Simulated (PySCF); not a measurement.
## What moves σ(O)?

GIAO PBE0/pcSseg-1 on GFN2-xTB geometries (PySCF 2.14.0 with density-fitted response routines, gas phase, non-relativistic):

```csv
SMILES,Hirshfeld charge (e) of O,σ(O) (ppm)
C#CCNC(=O)[SiH3],-0.282,-156.1
C#C[C@@H](C)N(C)C(=O)[SiH3],-0.281,-176.6
C#C[C@@H](CC)NC(=O)[SiH3],-0.280,-161.3
C#C[Si@@H](C)NC(=O)[SiH3],-0.264,-188.7
C=C[C@H](C)NC(=O)[SiH3],-0.285,-147.1
C#CC(=C)NC(=O)[SiH3],-0.250,-201.1
C#CC[C@H](C)NC(=O)[SiH3],-0.289,-150.4
```

(1) Fit σ(O) as a line in the Hirshfeld charge of O. How well does it hold?

(2) A further member, `C#C[C@@H](C)NC(=O)[SiH3]`, has x = -0.283. What does the line predict, and what does the calculation give?

Answers

(1) σ = -548.9 − 1378.0 x, with x in e; correlation -0.93, rms deviation 7.1 ppm, largest 14.9 ppm at `C#C[C@@H](C)N(C)C(=O)[SiH3]`. A charge says how many electrons sit at the atom, not how easily they circulate, so such a line holds only within like compounds.

(2) The line gives -158.9 ppm; the calculation -148.7 ppm, a difference of 10.2 ppm, within the usual scatter of the fit.

Cost: 8 timed runs behind this (PBE0/pcSseg-1 NMR shielding; inputs of 14 to 20 atoms) took 38 s to 1.7 min of wall time each (median 70 s), on one thread of Arm Neoverse N1. The hosts were shared with other jobs, which can slow a run.
